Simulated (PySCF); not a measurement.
Spectra and structures to be paired. Theory: TDDFT B3LYP/def2-SVPD, vertical, gas phase, core orbitals frozen in the response in PySCF. Geometries: GFN2-xTB; one conformer of each isolated species. Triplets are in the Tamm–Dancoff approximation.

A. `COCC(=O)Cl`
B. `COC[S@@](C)=O`
C. `c1(pc(C#C)co1)SC`
D. `CC1=NC(F)=CC(F)=P1`
E. `CCOCC(N)=O`

Lowest singlet levels (six at most, fewer where fewer were computed) with oscillator strengths:

1. 231 nm (f 0.048); 218 nm (f 0.008); 213 nm (f 0.029); 202 nm (f 0.069); 192 nm (f 0.024); 185 nm (f 0.002); T1 4.68 eV
2. 288 nm (f 0.132); 282 nm (f 0.162); 279 nm (f 0.000); 241 nm (f 0.003); 238 nm (f 0.037); 229 nm (f 0.000); T1 2.84 eV
3. 253 nm (f 0.001); 216 nm (f 0.002); 195 nm (f 0.003); 185 nm (f 0.004); 176 nm (f 0.007); 174 nm (f 0.028); T1 4.46 eV
4. 291 nm (f 0.003); 267 nm (f 0.002); 263 nm (f 0.038); 250 nm (f 0.118); 213 nm (f 0.014); 208 nm (f 0.228); T1 3.16 eV
5. 215 nm (f 0.000); 187 nm (f 0.015); 182 nm (f 0.015); 176 nm (f 0.020); 172 nm (f 0.001); 172 nm (f 0.003); T1 5.34 eV

Question: Which spectrum belongs to which structure?

Answer: 1 = B, 2 = C, 3 = A, 4 = D, 5 = E.
- A: S1 at 4.90 eV, HOMO→LUMO (84%), HOMO-1→LUMO (14%); Löwdin shares by element: HOMO oxygen 57%, carbon 9% or more, chlorine 9% (atoms not listed hold the other 25%); LUMO carbon 48% or more, oxygen 33% or more, chlorine 11%; HOMO -7.87 and LUMO -1.61 eV.
- B: S1 at 5.37 eV, HOMO→LUMO (97%); Löwdin shares by element: HOMO oxygen 54%, sulfur 27%, carbon 7% or more; LUMO sulfur 47%, carbon 19% or more, oxygen 7% or more (atoms not listed hold the other 26%); HOMO -6.30 and LUMO 0.03 eV.
- C: S1 at 4.30 eV, HOMO→LUMO (53%), HOMO→LUMO+1 (35%), HOMO-1→LUMO (8%); Löwdin shares by element: HOMO sulfur 32%, carbon 29% or more, phosphorus 20% (atoms not listed hold the other 19%); LUMO phosphorus 34%, carbon 30% or more, oxygen 12%, sulfur 12%; HOMO -5.86 and LUMO -1.21 eV; point group Cs, 2 of its 6 listed states under f = 0.0005.
- D: S1 at 4.27 eV, HOMO-1→LUMO (97%); Löwdin shares by element: HOMO carbon 40% or more, phosphorus 34% (atoms not listed hold the other 26%); LUMO carbon 46% or more, phosphorus 32% (atoms not listed hold the other 21%); HOMO -7.29 and LUMO -2.18 eV.
- E: S1 at 5.77 eV, HOMO→LUMO+1 (97%); S1 has the pattern of n→π* at C=O; HOMO -7.16 and LUMO 0.23 eV; point group Cs, 1 of its 6 listed states under f = 0.0005.
C and D have S1 within 0.04 eV of each other; their strongest listed levels stand at 4.39 eV (f 0.162) and 5.95 eV (f 0.228).

Cost: 5 timed runs behind this (TDDFT B3LYP/def2-SVPD; inputs of 11 to 16 atoms) took 27 s to 1.9 min of wall time each (median 60 s), on one thread of Arm Neoverse V1 or Arm Neoverse V2 (where recorded). Some hosts were shared, so the times are rough.
